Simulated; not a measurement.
Reactions of H9NOSi3, SMILES `O[SiH2]N[SiH2][SiH3]`.

Gas-phase electronic energies from the program, PBE0-D4/def2-TZVP geometries. CCSD(T)/CBS adds triple-zeta CCSD(T) − MP2 to the extrapolated MP2 energy (def2 sets, frozen cores). This one scheme is used for every species. DFT in def2-TZVPP. For Ge outer-core shells are correlated without core-valence functions, which leaves a few kJ/mol of doubt a bond. Scalar relativity is left out up to krypton. One conformer a species, not always the lowest. Close contacts that the SMILES don't draw, and that count in the energies: S···Si 2.68 Å in `C[SiH]1CSS1`; S···Si 2.66 Å in `[SiH3][SiH]1CSS1`.

```tsv
reaction	r2SCAN-D4 (kcal/mol)	CCSD(T)/CBS(def2) (kcal/mol)
`O[SiH2]N[SiH2][SiH3]` + `S[SiH2]Cl` → `O[SiH2]S[SiH2]Cl` + `N[SiH2][SiH3]`	-0.5	0.7
`O[SiH2]N[SiH2][SiH3]` + `[NH2][GeH2][OH]` → `O[SiH2][NH][GeH2][OH]` + `N[SiH2][SiH3]`	-2.2	-2.0
`O[SiH2]N[SiH2][SiH3]` + `O=C(O)O[SiH3]` → `O=C(O)O[SiH2][SiH3]` + `O[SiH2]N[SiH3]`	-0.2	-0.1
`O[SiH2]N[SiH2][SiH3]` + `CN[SiH3]` → `O[SiH2]N[SiH3]` + `CN[SiH2][SiH3]`	0.5	0.7
`O[SiH2]N[SiH2][SiH3]` + `B[N](C)[GeH3]` → `C[N]([GeH3])[SiH2]O` + `BN[SiH2][SiH3]`	4.6	4.5
`O[SiH2]N[SiH2][SiH3]` + `O[Si]1(Cl)CO1` → `[SiH3]O[Si]1(Cl)CO1` + `O[SiH2]N[SiH3]`	-22.7	-24.8
`O[SiH2]N[SiH2][SiH3]` + `C=C` → `C=C[SiH2]N[SiH2]O` + SiH₄	-1.0	-1.7
`O[SiH2]N[SiH2][SiH3]` + `C[SiH]1CSS1` → `[SiH3][SiH]1CSS1` + `C[SiH2]N[SiH2]O`	0.4	0.0
`O[SiH2]N[SiH2][SiH3]` + `[NH2][Ge]([F])([F])[F]` → `N[SiH2]N[SiH2]O` + `[F][Ge]([F])([F])[SiH3]`	-16.2	-16.2
`O[SiH2]N[SiH2][SiH3]` + `[BH2][GeH2][F]` → `O[SiH2][GeH2][F]` + `BN[SiH2][SiH3]`	-20.8	-18.3
```

Largest T1 diagnostic: 0.015, for `O=C(O)O[SiH2][SiH3]`.

Wall times of runs on species here (5 to 15 atoms): PBE0-D4/def2-TZVPP single point (27 runs), 0.45 to 7.5 s each on 2 to 4 threads, plus one NVIDIA H100 GPU for 6 of the runs; PBE0-D4/def2-TZVP vibrational analysis (13 runs), 9 s to 2.8 min each on 2 to 4 threads, plus one NVIDIA H100 GPU for one of the runs. They ran on various AMD EPYC and Arm Neoverse processors (where recorded). Some hosts and some GPUs were shared, and the program was a development build.
